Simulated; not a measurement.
Reaction (formal exchange of groups at the In–C bond): `[CH3][In]([NH2])[CH]=O` + `O[SiH2][TeH]` → `[CH3][In]([NH2])[SiH2][TeH]` + `O=CO`

Program: an electronic-structure code. Geometries: PBE0-D4/def2-TZVP. ΔE: electronic, gas phase. CCSD(T)/CBS adds triple-zeta CCSD(T) − MP2 to the extrapolated MP2 energy (def2 sets, frozen cores). This one scheme is used for every species. DFT in def2-TZVPP. B3LYP here is the variant with VWN-RPA as its local correlation; programs differ in this. HSE06 is defined as in plane-wave codes. def2 core potentials past Kr. For In, Te outer-core shells are correlated without core-valence functions, which leaves a few kJ/mol of doubt a bond. Each species was taken in one conformer, which may not be the lowest.

`[CH3][In]([NH2])[CH]=O`:

Cartesian coordinates in Å:
```
C -1.383 -0.339 -1.454
In 0.082 -0.015 0.075
N 0.296 1.852 0.813
C 1.492 -1.430 1.056
O 1.575 -2.587 0.743
H -1.703 0.615 -1.875
H -2.251 -0.847 -1.030
H -0.973 -0.965 -2.246
H 0.948 2.113 1.533
H -0.239 2.649 0.510
H 2.156 -1.048 1.874
```

`O[SiH2][TeH]`:

Cartesian coordinates in Å:
```
O -1.428 -0.037 0.884
Si -0.449 0.034 -0.434
Te 1.755 1.121 0.019
H -1.032 -0.305 1.714
H -0.146 -1.315 -0.976
H -1.175 0.860 -1.422
H 2.475 -0.358 0.216
```

`[CH3][In]([NH2])[SiH2][TeH]`:

```xyz
13

C     1.611   -1.284   -1.609
In    0.205   -0.361   -0.274
N    -0.239   -1.385    1.404
Si   -1.007    1.899   -0.307
Te   -2.092    2.317    1.918
H     1.969   -2.223   -1.186
H     2.460   -0.622   -1.781
H     1.135   -1.486   -2.570
H     0.048   -2.333    1.585
H    -0.975   -1.102    2.030
H    -0.135    3.048   -0.685
H    -2.150    1.910   -1.264
H    -0.829    1.623    2.739
```

`O=CO`:

Z-matrix (Å, degrees):
```
C
O 1 1.194
O 1 1.335 2 125.1
H 1 1.099 2 125.1 3 -180.0
H 3 0.969 1 107.3 2 0.0
```

(1) Is it downhill or uphill in electronic energy at CCSD(T)/CBS, and by how much? (Estimate.)

(2) What do these levels give: PBE-D4, r2SCAN0-D4, HSE06-D4, PBE-QIDH, r2SCAN, PBE0, B3LYP, HF/def2-SVP, CCSD(T)/def2-SVP, MP2/def2-QZVPP, SCS-MP2/def2-QZVPP, CCSD/CBS(def2)? (Best estimate.)

Largest T1 diagnostic among the species: 0.016.

## Answers

(1) The calculation gave: Downhill: ΔE = -3.8 kcal/mol.

(2) The program gave: PBE-D4 -8.6, r2SCAN0-D4 -7.1, HSE06-D4 -8.8, PBE-QIDH -7.0, r2SCAN -6.2, PBE0 -7.9, B3LYP -2.7, HF/def2-SVP -9.8, CCSD(T)/def2-SVP -12.2, MP2/def2-QZVPP -4.1, SCS-MP2/def2-QZVPP -2.2, CCSD/CBS(def2) -3.1 kcal/mol.

Leaving LDA and LC-ωPBE aside and taking each functional with its dispersion term where it has one, the values, not all of them listed here, spread over 5.7 kcal/mol, from HSE06-D4 to B2PLYP. LDA lies −3.5 kcal/mol from PBE without D4. At CCSD(T), def2-SVP lies −8.4 kcal/mol from the extrapolated value and def2-TZVPP −0.3 kcal/mol. In def2-TZVPP, CCSD(T) changes the Hartree–Fock value by −2.6 kcal/mol (the triples alone add −0.7 kcal/mol) and MP2 changes it by −2.9 kcal/mol.

Wall times of runs on species here (5 to 13 atoms): PBE-D4/def2-TZVPP single point (4 runs), 1.4 to 6.5 s each on 2 to 4 threads, plus one NVIDIA H100 GPU for one of the runs; PBE0-D4/def2-TZVPP single point (4 runs), 1.6 to 10 s each on 2 to 4 threads, plus one NVIDIA H100 GPU for one of the runs; CCSD(T)/def2-SVP single point (4 runs), 1.2 to 11 s each on 2 to 4 threads, plus one NVIDIA H100 GPU for one of the runs; MP2/def2-QZVPP single point (3 runs), 13 to 26 s each on 2 to 4 threads, plus one NVIDIA H100 GPU for one of the runs; PBE0-D4/def2-TZVP relaxation (4 runs), 11 s to 2.8 min each on 2 to 4 threads, plus one NVIDIA H100 GPU for one of the runs; CCSD(T)/def2-QZVPP single point, 8 min on 2 threads. They ran on various AMD EPYC and Arm Neoverse processors. The hosts and some GPUs were shared, so the times are rough. The program was a development build.
